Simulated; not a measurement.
Reactions of `[SiH3][CH2][GeH2][Cl]`.

Calculated with an electronic-structure code (gas phase, PBE0-D4/def2-TZVP geometries, no zero-point term in ΔE). CCSD(T)/CBS is the MP2 limit (def2-TZVPP, def2-QZVPP) plus CCSD(T) − MP2 in def2-TZVPP, frozen cores. This one scheme is used for every species. DFT in def2-TZVPP. def2 core potentials past Kr. For Br, Ge, Sb outer-core shells are correlated without core-valence functions, which leaves a few kJ/mol of doubt a bond. Scalar relativity is left out up to krypton. Each species was taken in one conformer, which may not be the lowest.

```csv
reaction,r2SCAN-D4 (kJ/mol),CCSD/CBS(def2) (kJ/mol),MP2/CBS(def2) (kJ/mol),PBE0-D4 (kJ/mol),CCSD(T)/CBS(def2) (kJ/mol)
`[SiH3][CH2][GeH2][Cl]` → `[CH3][GeH]([SiH3])[Cl]`,-21,-15,-12,-23,-15
`[SiH3][CH2][GeH2][Cl]` → `C[SiH](Cl)[GeH3]`,-54,-46,-44,-54,-46
`[SiH3][CH2][GeH2][Cl]` + `CBOC=O` → `C[BH][GeH2][Cl]` + `O=COC[SiH3]`,206,217,226,204,215
`[SiH3][CH2][GeH2][Cl]` + `N=C(O)F` → `N=C(F)O[SiH3]` + `[CH3][GeH2][Cl]`,-62,-65,-63,-54,-63
`[SiH3][CH2][GeH2][Cl]` + H–F → `[F][GeH2][CH2][SiH3]` + HCl,12,18,25,21,19
`[SiH3][CH2][GeH2][Cl]` + HBr → `[Cl][GeH2][Br]` + `C[SiH3]`,-87,-79,-79,-85,-77
`[SiH3][CH2][GeH2][Cl]` + `[F][SbH][SH]` → `[F][SbH][SiH3]` + `S[CH2][GeH2][Cl]`,97,96,102,90,97
`[SiH3][CH2][GeH2][Cl]` + `SS[SiH2]Cl` → `Cl[SiH2][S][GeH2][Cl]` + `[SiH3]CS`,-40,-38,-40,-40,-38
`[SiH3][CH2][GeH2][Cl]` + `C#[C][Zn][F]` → `C#[C][GeH2][Cl]` + `[F][Zn][CH2][SiH3]`,25,26,23,25,25
`[SiH3][CH2][GeH2][Cl]` + `C[Si](N)(F)P` → `[SiH3][CH2][GeH2][PH2]` + `C[Si](N)(F)Cl`,-38,-38,-40,-35,-38
```

Largest T1 diagnostic: 0.017, for `C#[C][Zn][F]`.

Wall times of runs on species here (2 to 13 atoms): CCSD(T)/def2-QZVPP single point (3 runs), 0.75 to 6.5 s each on 2 threads; PBE0-D4/def2-TZVP vibrational analysis (20 runs), 1.2 s to 3.4 min each on 2 to 4 threads. They ran on various AMD EPYC, Arm Neoverse and Intel Xeon processors (where recorded). Some hosts were shared, and the program was a development build.
